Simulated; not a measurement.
Es5+, 94 electrons, occupied as [Rn] 5f8. All-electron calculation, Dirac Kohn-Sham, PBE, spin-unpolarised, spherical densities, point nucleus; open shells are shared between the two j in proportion to 2j + 1. Program: a radial shooting solver on a logarithmic mesh with Libxc functionals.

Normalised radial functions P(r) = r R(r) (large component), r in bohr:

r,5f5/2,5f7/2
0.001403,0.0000,0.0000
0.002178,0.0000,0.0000
0.003355,0.0000,0.0000
0.005209,0.0000,0.0000
0.008024,0.0001,0.0001
0.01246,0.0006,0.0004
0.01919,0.0026,0.0021
0.0298,0.0108,0.0092
0.0459,0.0397,0.0355
0.07127,0.1276,0.1179
0.1098,0.3154,0.2991
0.1704,0.5443,0.5293
0.2647,0.4752,0.4812
0.4077,-0.1663,-0.1335
0.633,-0.9366,-0.9054
0.975,-1.0293,-1.0285
1.514,-0.5759,-0.5946
2.332,-0.1704,-0.1835
3.621,-0.0194,-0.0222

5f5/2: eigenvalue -68.649 eV, 1 radial node at r = 0.374 bohr, <r> = 1.01 bohr, 90 % of the charge inside 1.56 bohr. 5f7/2: eigenvalue -66.509 eV, 1 radial node at r = 0.380 bohr, <r> = 1.03 bohr, 90 % of the charge inside 1.59 bohr.

Run time: the calculation behind this took 0.28 s of wall time on one thread (processor not recorded).
